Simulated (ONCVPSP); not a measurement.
**Po: ONCV pseudisation with LDA (Perdew-Wang 92), scalar-relativistic reference atom.**

ONCVPSP 4.0.1 input, shortened (lines: element, Z, core and valence counts, functional; n l f; lmax; l rc ep ncon nbas qcut; lloc lpopt rc5 dvloc0; l nproj debl; icmod fcfact rcfact), LDA (Perdew-Wang 92), scalar-relativistic:

```
  Po 84.00   13    2  -001012      upf
    1    0    2.00
    2    0    2.00
    2    1    6.00
    3    0    2.00
    3    1    6.00
    3    2   10.00
    4    0    2.00
    4    1    6.00
    4    2   10.00
    4    3   14.00
    5    0    2.00
    5    1    6.00
    5    2   10.00
    6    0    2.00
    6    1    4.00
    1
    0    1.65    0.00    4    7    3.80
    1    2.25    0.00    5    9    3.60
    4    2    1.35    0.00
    0    2    3.30
    1    2    2.90
    0    0.00    0.00
```

Problem. Does the generator finish with these settings?

Solution. No. ONCVPSP 4.0.1 stopped with "ERROR pspot: first pseudo wave function has node, program will stop": the optimised pseudo-wave of the first projector has a node, so the radial equation cannot be inverted for a potential. It happened in the s channel.

Cost: the ONCVPSP run behind this lasted 0.24 s of wall time on one thread (processor not recorded).
